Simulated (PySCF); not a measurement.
Compound: C₅H₃F₃S₂.
Cartesian coordinates in Å at the GFN2-xTB level; atoms count from 1:
```
atom  x, y, z in Å
F1    -2.9756   -0.4146    0.3618
C2    -2.1281    0.6182    0.2598
F3    -2.3419    1.3972    1.3374
F4    -2.5343    1.3433   -0.7999
C5    -0.7210    0.1615    0.1451
C6    -0.2654   -1.1244    0.1363
C7     1.1327   -1.2052    0.0134
C8     1.7218    0.0249   -0.0699
S9     3.4358    0.3314   -0.2310
S10    0.5637    1.3127    0.0016
H11   -0.9132   -1.9783    0.2157
H12    1.6839   -2.1261   -0.0134
H13    3.3372    1.6597   -0.2531
```

NICS is the negative of the GIAO shielding at a point without a nucleus: at the ring centre (0) and 1 Å above and below it (1); zz is the component along the ring normal. Level: GIAO PBE0/pcSseg-1 (PySCF, non-relativistic, gas phase) on the GFN2-xTB geometry, one conformer.

Ring bond lengths (Å), with Mayer bond orders in brackets: C5–C6 1.364 (1.54), C6–C7 1.406 (1.29), C7–C8 1.366 (1.50), C8–S10 1.733 (1.12), S10–C5 1.731 (1.10).

**Question.** Give the NICS values of each ring in ppm.

**Answer.** 
| ring | type | NICS(0) | NICS(1), two faces | NICS(1)zz, two faces | rms pucker (Å) | centre to ring atoms, mean (Å) |
| --- | --- | --- | --- | --- | --- | --- |
| C5–C6–C7–C8–S10 | 5-membered ring with S; formal bonds all aromatic | -11.6 | -10.0 / -10.0 | -21.6 / -21.6 | 0.00 | 1.29 |

**Question.** What do they say, and how far can they be read as aromaticity?

**Answer.** 
- C5–C6–C7–C8–S10: mean NICS(1)zz -21.6 ppm, shielded. For a flat ring without four-coordinate atoms the NICS criterion counts such a value as aromatic.

**Question.** What does the geometric index give? Use HOMA with the parameters of Krygowski (1993).

**Answer.** 
- C5–C6–C7–C8–S10: HOMA 0.82; the largest term is that of C8–S10, α(R − Ropt)² = 0.30. The geometric and the magnetic index point the same way.

**Question.** Give the inner angles of the rings and the Hirshfeld charges of the ring atoms.

**Answer.** 
- C5–C6–C7–C8–S10: C5 112.2° (-0.080 e), C6 112.8° (-0.057 e), C7 112.5° (-0.082 e), C8 112.2° (-0.038 e), S10 90.3° (+0.116 e); sum 540.0° against 540° for a flat convex ring.

**Question.** How shielded are the nuclei of the rings and their hydrogens (means over atoms taken as equivalent)?

**Answer.** 
```tsv
atoms	environment	σ isotropic (ppm)	principal values of the symmetric part, first atom (ppm)
C5	substituted aromatic carbon	50.9	-12.6, 51.7, 113.5
C6	aromatic CH carbon	51.2	-24.6, 30.6, 147.5
C7	aromatic CH carbon	60.6	-17.8, 54.4, 145.3
C8	substituted aromatic carbon	36.1	-44.8, 30.8, 122.2
S10	thiophene-type sulfur	256.2	84.0, 333.7, 350.8
H11	aromatic hydrogen	24.29	20.7, 24.3, 27.8
H12	aromatic hydrogen	24.92	21.2, 25.0, 28.6
```

The PBE0/pcSseg-1 NMR shielding run behind this (13 atoms in its input) took 63 s on one thread of Arm Neoverse N1, with a peak memory of 0.91 GiB. The host was shared with other jobs, which can slow a run.
